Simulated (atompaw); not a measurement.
## neptunium (Np): one change to a PAW (atompaw) potential, before and after

```json
{
  "Element": "neptunium (Np)",
  "Generator": "atompaw 4.2.0.5",
  "Type": "PAW",
  "Functional": "LDA (PW92)",
  "Relativity": "non-relativistic",
  "Frozen core": "[Xe] 4f14 5d10",
  "Valence charge": "15",
  "Reference configuration": "5f4 6s2 6p6 6d1 7s2 7p0",
  "Partial waves": "6s (bound): rc 2.20 bohr; 7s (bound): rc 3.00 bohr; 6p (bound): rc 3.00 bohr; 7p (bound, empty): rc 3.00 bohr; 6d (bound): rc 3.00 bohr; 6d channel at 0.15 Ry: rc 3.00 bohr; 5f (bound): rc 3.00 bohr; 5f channel at 0.7 Ry: rc 3.00 bohr",
  "Local potential": "bessel scheme, radius 2.70 bohr",
  "Core correction": "smooth core density matched at 2.15 bohr",
  "Augmentation charge": "sinc compensation charge, radius 2.55 bohr; PAW radius 3.00 bohr; waves and projectors: custom rrkj gramschmidtortho"
}
```

Change: augmentation sinc compensation charge, radius 2.55 bohr; PAW radius 3.00 bohr; waves and projectors: custom polynom2 7 10 vanderbiltortho.

Cutoffs: the cutoffs (Ry, on a coarse ladder) from which the occupation-weighted sum of valence levels, in a spherical-Bessel basis at the reference potential, stays within 10 and 1 mRy of its value at 400 Ry; they do not see the model core or the augmentation charge, which bear on the density cutoff.

**Question.** What does the change do?

**Answer.** The potential gets harder (15 Ry and 21 Ry → 25 Ry and 50 Ry); the range in which the p phases agree widens (upper end 1.0 → at the end of the scan); neither file shows a bound ghost.

| quantity | base | changed |
| --- | --- | --- |
| cutoff, loose | 15 Ry | 25 Ry |
| cutoff, tight | 21 Ry | 50 Ry |
| loose cutoff by channel (10 mRy a level) | s 8 Ry, p 6 Ry, d 8 Ry, f 12 Ry | s 6 Ry, p 10 Ry, d 10 Ry, f 12 Ry |
| bound ghosts | none | none |
| s: phases at 3.02 bohr within 0.05 rad from the reference energy up to (Ry; the scan ends near 5) | to the end of the scan | 3.9 |
| p: phases at 3.02 bohr within 0.05 rad from the reference energy up to (Ry; the scan ends near 5) | 1.0 | to the end of the scan |
| d: phases at 3.02 bohr within 0.05 rad from the reference energy up to (Ry; the scan ends near 5) | 3.0 | 2.8 |
| f: phases at 3.02 bohr within 0.05 rad from the reference energy up to (Ry; the scan ends near 5) | 1.2 | 1.2 |
| lowest overlap eigenvalue by channel | s 0.06, p 0.09, d 0.89, f 0.92 | s 0.35, p 0.81, d 0.89, f 1.00 |

 The cutoffs see the waves, projectors and local potential, not the compensation charge or the core.

Cost: of two timed runs behind this, the shorter needed 2.1 s of wall time and the longer 2.2 s, on one thread (processor not recorded).
